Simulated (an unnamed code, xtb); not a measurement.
# Ligand exchange: C2HBrF2 + BBr2F → C2HF3 + BBr3

Gas-phase species: C2HBrF2 `F/C=C(\F)Br`, singlet; BBr2F (dibromofluoroborane) `FB(Br)Br`, singlet; C2HF3 (trifluoroethylene) `FC=C(F)F`, singlet; BBr3 (boron tribromide) `BrB(Br)Br`, singlet. The partners trade Br for F: C–Br and B–F bonds give way to C–F and B–Br.

Shapes, held fixed at every level: PBE0-D4/def2-TZVP. Programs: unnamed code, xtb 6.7.1. Electronic energies: no zero-point or thermal term.

```json
{"level": "GFN2-xTB", "kind": "semi-empirical", "ΔE (kJ/mol)": "+47.0", "less CCSD(T)/def2-TZVPP": "-27.5"}
{"level": "B3LYP-D4/def2-TZVPP", "kind": "global hybrid", "ΔE (kJ/mol)": "+75.3", "less CCSD(T)/def2-TZVPP": "+0.8"}
{"level": "PBE0-D4/def2-TZVPP", "kind": "global hybrid", "ΔE (kJ/mol)": "+66.8", "less CCSD(T)/def2-TZVPP": "-7.7"}
{"level": "wB97M-V/def2-TZVPP", "kind": "range-separated hybrid", "ΔE (kJ/mol)": "+73.5", "less CCSD(T)/def2-TZVPP": "-1.0"}
{"level": "wB97X-V/def2-TZVPP", "kind": "range-separated hybrid", "ΔE (kJ/mol)": "+72.0", "less CCSD(T)/def2-TZVPP": "-2.5"}
{"level": "B2PLYP/def2-TZVPP", "kind": "double hybrid", "ΔE (kJ/mol)": "+76.9", "less CCSD(T)/def2-TZVPP": "+2.4"}
{"level": "MP2/def2-TZVPP", "kind": "perturbation theory", "ΔE (kJ/mol)": "+74.4", "less CCSD(T)/def2-TZVPP": "-0.1"}
{"level": "CCSD/def2-TZVPP", "kind": "coupled cluster or CI", "ΔE (kJ/mol)": "+74.8", "less CCSD(T)/def2-TZVPP": "+0.3"}
{"level": "CCSD(T)/def2-TZVPP", "kind": "coupled cluster or CI", "ΔE (kJ/mol)": "+74.5", "less CCSD(T)/def2-TZVPP": "0.0"}
```

The highest level, CCSD(T)/def2-TZVPP, gives ΔE = +74.5 kJ/mol; the levels span +47.0 to +76.9. The column of differences is taken from that level and isn't an error. No measured value is set beside it here. Relativity is left out for Br. Outer-core shells of Br are correlated, in sets that cover them unevenly.

Cost: 39 timed runs behind this, on 1 to 4 threads of various AMD EPYC, Arm Neoverse and Intel Xeon processors (where recorded). Of these: PBE0-D4/def2-TZVP vibrational analysis in the unnamed code (3 runs, 4 to 6 atoms), 14 to 54 s each on 2 to 4 threads. Each time covers all that its run computed. Some hosts were shared, so the times are rough. The unnamed code was a development build.
